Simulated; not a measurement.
Input:

Input:
```yaml
crystal:
  periodic: [false, false, false]
  atoms:
    - {symbol: C, position_ang: [-1.84173602, 0.19127436, 0.26055161]}
    - {symbol: C, position_ang: [-0.57057875, -0.05573798, -0.20511754]}
    - {symbol: O, position_ang: [-0.15854349, -0.51511608, -1.28792514]}
    - {symbol: O, position_ang: [0.44048812, 0.29759670, 0.77448175]}
    - {symbol: C, position_ang: [1.75683890, 0.05941509, 0.35600919]}
    - {symbol: H, position_ang: [-2.68720820, -0.02857798, -0.37572306]}
    - {symbol: H, position_ang: [-2.00547624, 0.60004509, 1.24728526]}
    - {symbol: H, position_ang: [2.01880587, 0.62139861, -0.54858275]}
    - {symbol: H, position_ang: [2.40702618, 0.37679533, 1.17848113]}
    - {symbol: H, position_ang: [1.94415070, -0.99921474, 0.13742706]}
basis:
  gaussian:
    orbitals: def2-TZVPD
hamiltonian:
  xc: {name: PBE-QIDH}
total_charge: -1
magnetization: {spin_polarized: false}
correlation: {electrons: outside_noble_gas}
```

Question: Which total energy does the run end on?

Answer: -267.54097 Eh (PBE-QIDH/def2-TZVPD). The basis has 236 functions.
